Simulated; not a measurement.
Reaction (atomization): `N/C([SiH3])=C\O` → 2 C• + 7 H• + N• + O• + Si•

Calculated with an electronic-structure code (gas phase, PBE0-D4/def2-TZVP geometries, no zero-point term in ΔE). CBS: MP2 limit from def2 TZ/QZ plus the TZ coupled-cluster correction, frozen cores. This one scheme is used for every species, atoms too. DFT in def2-TZVPP. No spin–orbit coupling; open shells (•) take unrestricted orbitals. Spin–orbit coupling would lower the free atoms: a little for C, O, Si. Each species was taken in one conformer, which may not be the lowest.

| level | ΔE (kcal/mol) |
| --- | --- |
| r2SCAN-D4 | 1051.6 |
| B2PLYP | 1039.9 |
| r2SCAN | 1050.2 |
| HF/def2-TZVPP | 735.6 |
| MP2/def2-TZVPP | 1035.8 |
| CCSD(T)/def2-TZVPP | 1020.6 |
| SCS-MP2/def2-QZVPP | 1054.8 |
| CCSD/CBS(def2) | 1033.5 |

(1) What does CCSD(T)/CBS give? (Best estimate.)

Largest T1 diagnostic among the species: 0.013.

Results:

(1) Computed: +1051.0 kcal/mol. The listed levels differ from it by 0.6, -11.1, -0.8, -315.4, -15.2, -30.4, 3.8, -17.5 kcal/mol.

In def2-TZVPP, CCSD(T) changes the Hartree–Fock value by +285.0 kcal/mol (the triples alone add +17.5 kcal/mol) and MP2 changes it by +300.3 kcal/mol; breaking electron pairs costs correlation energy, which Hartree–Fock lacks. From PBE to PBE0 (25 % exact exchange), in def2-TZVPP and without D4, ΔE moves by −22.8 kcal/mol: exact exchange takes away binding that semilocal exchange gives to molecules. The D4 term adds +9.1 kcal/mol with B3LYP and +4.8 kcal/mol with PBE0; it sums over pairs of atoms, weighted by their polarisabilities, and B3LYP, whose exchange is more repulsive, gets the larger term.

B3LYP here is the variant with VWN-RPA as its local correlation; programs differ in this.

For atomizations the MP2-based limit and the directly extrapolated one differ by several kJ/mol either way, and by 10 to 25 for some Ge, Se and Sn compounds, so smaller differences from it don't rank the levels.

Wall times of runs on species here (12 atoms): PBE0-D4/def2-TZVPP single point, 3.1 s; r2SCAN-D4/def2-TZVPP single point, 4.8 s; MP2/def2-QZVPP single point, 28 s; PBE0-D4/def2-TZVP relaxation, 29 s; CCSD(T)/def2-TZVPP single point, 3.2 min. They ran on 4 threads of Arm Neoverse V1. The hosts were shared, and the program was a development build.
